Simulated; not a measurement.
Species: Ac-. Configuration: [Rn] 6d2 7s2. Calculated with a radial shooting solver on a logarithmic mesh with Libxc functionals: scalar-relativistic Kohn-Sham, LDA (Slater exchange, Perdew-Wang correlation), spin-unpolarised, spherical densities, point nucleus; hard spherical wall at 12 bohr.

Radial electron density D(r) = 4 pi r^2 rho(r):

| r (bohr) | D(r) (e/bohr) |
|---|---|
| 0.0007747 | 13.23 |
| 0.0009018 | 16.28 |
| 0.001058 | 20.18 |
| 0.001242 | 24.89 |
| 0.001457 | 30.53 |
| 0.001697 | 36.82 |
| 0.001991 | 44.51 |
| 0.002337 | 53.30 |
| 0.002742 | 63.14 |
| 0.003218 | 73.85 |
| 0.003746 | 84.55 |
| 0.004396 | 95.87 |
| 0.005159 | 106.6 |
| 0.006054 | 115.9 |
| 0.007047 | 122.6 |
| 0.00827 | 126.6 |
| 0.009705 | 127.0 |
| 0.01139 | 124.2 |
| 0.01337 | 119.1 |
| 0.01556 | 114.3 |
| 0.01826 | 112.1 |
| 0.02143 | 115.4 |
| 0.02515 | 125.8 |
| 0.02927 | 141.1 |
| 0.03435 | 158.6 |
| 0.04031 | 170.9 |
| 0.04731 | 172.1 |
| 0.05552 | 161.5 |
| 0.06463 | 146.7 |
| 0.07584 | 136.9 |
| 0.089 | 141.2 |
| 0.1044 | 155.8 |
| 0.1216 | 165.2 |
| 0.1427 | 156.2 |
| 0.1674 | 129.4 |
| 0.1965 | 104.5 |
| 0.2306 | 99.55 |
| 0.2684 | 110.2 |
| 0.315 | 116.5 |
| 0.3697 | 102.4 |
| 0.4338 | 74.35 |
| 0.5051 | 51.17 |
| 0.5927 | 39.27 |
| 0.6955 | 35.22 |
| 0.8162 | 30.49 |
| 0.9578 | 22.95 |
| 1.115 | 15.98 |
| 1.309 | 11.20 |
| 1.536 | 8.625 |
| 1.802 | 6.745 |
| 2.098 | 4.952 |
| 2.462 | 3.252 |
| 2.889 | 2.069 |
| 3.39 | 1.411 |
| 3.979 | 1.059 |
| 4.632 | 0.8231 |
| 5.435 | 0.5966 |
| 6.378 | 0.3892 |
| 7.485 | 0.2199 |
| 8.714 | 0.1031 |
| 10.23 | 0.02706 |

D(r) has 4 maxima, at r = 0.00918, 0.0444, 0.124, 0.308 bohr, and minima at 0.0183, 0.0783, 0.220 bohr, inside which lie 1.86, 10.86, 30.07 electrons.

Time and hardware: the calculation behind this took 0.19 s (wall time) on one thread (processor not recorded).
